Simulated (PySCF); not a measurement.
A series of derivatives of O[SiH3]

Parent skeleton `[OH:1][SiH3:2]`; one hydrogen on atom 2 is replaced by X. Hydrogens on one atom are averaged.

No relativistic terms, no solvent, averaged over atoms made equivalent by symmetry, fast rotation or ring inversion, one conformer. GFN2-xTB structure; NMR shieldings at PBE0/pcSseg-1/GIAO; PySCF 2.14.

Chemical shifts δ = σref − σ; H2O for 17O (σ = 336.08 ppm); 29Si (σ = 349.16 ppm), 1H (σ = 31.72 ppm) vs TMS, all at this level.

Parent (X = H): O1 -2.9, Si2 -36.8, H(Si2) 5.04 ppm. Effects are Δδ = δ(X) − δ(H), positive for deshielding.

(1) Order these by the shift of O1, most shielded first.
A. X = cPent
B. X = CHF2
C. X = 2-pyridyl
D. X = CH2NH2
E. X = CH2Cl

(2) Order these by the shift of Si2, most shielded first.
A. X = 2-pyridyl
B. X = cPent
C. X = CH2Cl
D. X = CHF2

(3) Order these by the shift of H(Si2), most shielded first.
A. X = CH2NH2
B. X = cPent
C. X = 2-pyridyl

## Answers

(1) B (-5.9 ppm), C (-1.1 ppm), D (+1.9 ppm), E (+10.5 ppm), A (+21.4 ppm).

(2) A (-1.9 ppm), D (+5.0 ppm), C (+10.7 ppm), B (+23.9 ppm).

(3) B (-0.19 ppm), A (-0.06 ppm), C (+0.41 ppm).

Experimental scales use liquid or dissolved standards, which lie at an offset from isolated H2O (liquid H2O: subtract about 36 ppm).

Timing: 6 timed runs behind this (PBE0/pcSseg-1 NMR shielding; inputs of 6 to 19 atoms) took 2.5 to 56 s of wall time each (median 18 s), on one thread of Arm Neoverse N1 (where recorded). Some hosts were shared with other jobs.
